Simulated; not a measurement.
Sn(SH)Me3 (C₃H₁₀SSn). The state is a singlet with charge 0. Geometry PBE-D4/def2-SVP.

```
atom   x (Å)   y (Å)   z (Å)
 Sn1  -0.046  -0.238   0.079
  S2  -0.081  -2.402   1.262
  H3   0.823  -1.995   2.197
  C4  -0.795   1.309   1.410
  H5  -0.894   2.264   0.857
  H6  -0.098   1.453   2.258
  H7  -1.784   1.007   1.803
  C8  -1.365  -0.543  -1.614
  H9  -1.365   0.360  -2.256
 H10  -2.396  -0.735  -1.260
 H11  -1.019  -1.410  -2.209
 C12   1.991   0.179  -0.550
 H13   2.378  -0.675  -1.137
 H14   2.640   0.332   0.334
 H15   2.011   1.094  -1.174
```

In the def2 sets Sn takes a core potential, while STO-3G treats all electrons; there is no spin–orbit coupling.

(1) Estimate the orbital energies around the gap (eV) with HF/STO-3G, LDA (SPW92)/def2-TZVP, PBE-D4/def2-TZVP, r2SCAN-D4/def2-TZVP, PBE0-D4/def2-SVP.

## Answers

(1) 
```
orbital  HF/STO-3G  LDA (SPW92)/def2-TZVP  PBE-D4/def2-TZVP  r2SCAN-D4/def2-TZVP  PBE0-D4/def2-SVP
HOMO−13     -23.04                 -16.60            -16.66               -17.57            -18.73
HOMO−12     -22.49                 -16.59            -16.65               -17.56            -18.73
HOMO−11     -14.00                 -11.49            -11.27               -11.62            -12.74
HOMO−10     -13.91                 -10.08            -10.01               -10.40            -11.48
 HOMO−9     -13.87                  -9.94             -9.88               -10.27            -11.36
 HOMO−8     -13.70                  -9.92             -9.86               -10.26            -11.33
 HOMO−7     -13.65                  -9.75             -9.70               -10.09            -11.16
 HOMO−6     -13.59                  -9.73             -9.69               -10.08            -11.15
 HOMO−5     -13.43                  -9.60             -9.57                -9.96            -11.01
 HOMO−4     -11.35                  -9.27             -9.22                -9.59            -10.48
 HOMO−3      -9.34                  -7.18             -7.02                -7.28             -8.19
 HOMO−2      -9.11                  -7.11             -6.95                -7.22             -8.07
 HOMO−1      -7.77                  -7.00             -6.85                -7.11             -7.92
   HOMO      -6.66                  -5.71             -5.59                -5.86             -6.62
   LUMO       9.24                  -1.13             -0.90                -0.58              0.37
 LUMO+1      10.77                  -0.47             -0.29                 0.17              0.98
 LUMO+2      11.93                  -0.26             -0.06                 0.39              1.31
 LUMO+3      12.06                   0.05              0.22                 0.78              1.65
 LUMO+4      13.98                   0.23              0.39                 0.96              1.80
 LUMO+5      19.28                   1.09              1.31                 1.88              2.80
```

Time and hardware: 5 timed runs behind this (inputs of 15 atoms) took 1 to 9.5 s of wall time each (median 3.2 s), on 2 threads of AMD EPYC 7R13. For example: PBE0-D4/def2-SVP single point, 3.2 s; PBE-D4/def2-TZVP single point, 3.6 s; r2SCAN-D4/def2-TZVP single point, 9.5 s. Launch command: `dft run in.yaml --threads 2 --pin off --events-out ev --progress --plain --max-ram 32768MiB --backend cpu`. Each time covers all that its run computed. The hosts were shared, so the times are rough. The program was a development build.
